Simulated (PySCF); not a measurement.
# Rn+: excitation energy

Rn+ [Xe] 4f14 5d10 6s2 6p5 (2P) → Rn+ [Xe] 4f14 5d10 6s1 6p6 (2S), as a difference of total energies. Calculation: PySCF 2.14, in aug-cc-pVTZ-DK3; scalar relativity by spin-free X2C-1e. Correlated levels: valence: [Xe] 4f14 5d10 frozen. The calculations carry no spin-orbit coupling.

```csv
method,excitation energy (eV)
UHF,17.161
LDA,14.696
PBE,14.681
PBE0,15.322
r2SCAN,15.124
PBEsol,14.702
BHandHLYP,15.927
MP2 (valence),15.327
SCS-MP2 (valence),15.089
```

Problem. How much does correlation contribute at MP2 (valence)?

Solution. 15.327 − (17.161) = -1.834 eV, measured against UHF.

A first-order spin-orbit estimate (lowest level to lowest level, LS coupling) adds 1.123 eV.
